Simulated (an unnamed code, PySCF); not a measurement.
## Gd(HCOO)3 in two programs

Gd(HCOO)3 (singlet in the valence; each metal's 4f electrons, 7 of them, lie in its core potential, out of spins and levels), relaxed with PySCF 2.14.0, RKS PBE0, Gd lcecp-1-SVP with ECP53, O def2-SVP, C def2-SVP, H def2-SVP; non-relativistic Hamiltonian with scalar-relativistic core potentials where named; density fitting; no spin-orbit coupling:

```xyz
13

Gd    0.0000    0.0000    0.0000
O     2.0826   -0.1811    1.0837
O     2.0826    0.1811   -1.0837
C     2.7001    0.0000    0.0000
H     3.8102    0.0000    0.0000
O    -0.8845    1.8942    1.0837
O    -1.1982    1.7131   -1.0837
C    -1.3500    2.3383    0.0000
H    -1.9051    3.2997    0.0000
O    -1.1982   -1.7131    1.0837
O    -0.8845   -1.8942   -1.0837
C    -1.3500   -2.3383    0.0000
H    -1.9051   -3.2997    0.0000
```

There the HOMO–LUMO gap is 8.07 eV. The 4f levels lie in the core potential and are missing.

The same geometry by the unnamed code (PBE, PAW with the 4f shell of lanthanides and the 5f shell of actinides in the valence, a periodic box with 9 Å of vacuum; gaps over both spins; site moments in spheres, but by Gaussian weights under spin-orbit coupling, so that the two can't be compared; unpaired electrons at the start: 7, along z under spin-orbit coupling; the open shells may stand above their lowest state):

```json
{"spin-orbit coupling": "without", "U on f (eV)": "0", "gap (eV)": "3.03", "spin moment on Gd1 (μB)": "6.81", "orbital moment of its f shell (μB)": "–", "largest force component (eV/Å)": "0.90"}
{"spin-orbit coupling": "with", "U on f (eV)": "0", "gap (eV)": "2.80", "spin moment on Gd1 (μB)": "6.60", "orbital moment of its f shell (μB)": "0.04", "largest force component (eV/Å)": "0.90"}
{"spin-orbit coupling": "without", "U on f (eV)": "5", "gap (eV)": "5.06", "spin moment on Gd1 (μB)": "6.87", "orbital moment of its f shell (μB)": "–", "largest force component (eV/Å)": "0.92"}
```

Question: What does the run with spin-orbit coupling and with U = 5 eV give?

Answer: gap (eV): 4.86, spin moment on Gd1 (μB): 6.66, orbital moment of its f shell (μB): 0.03, largest force component (eV/Å): 0.92. It took 3.5 min on 4 threads of Intel(R) Xeon(R) Processor @ 2.70GHz (shared host), peak memory 5.2 GiB.

Semilocal functionals tend to give orbital moments well under those of Hund's rules.

Without U the plane-wave gap ends on 4f levels, which the Gaussian run lacks; U moves filled and empty 4f levels apart, though the lowest empty ones can remain 4f.

The spin-orbit runs use fully relativistic datasets of their own, so changes of a few hundredths of an eV needn't come from the coupling.

An lcecp potential fixes the number of 4f electrons, so in runs with it no electron can move into or out of that shell.
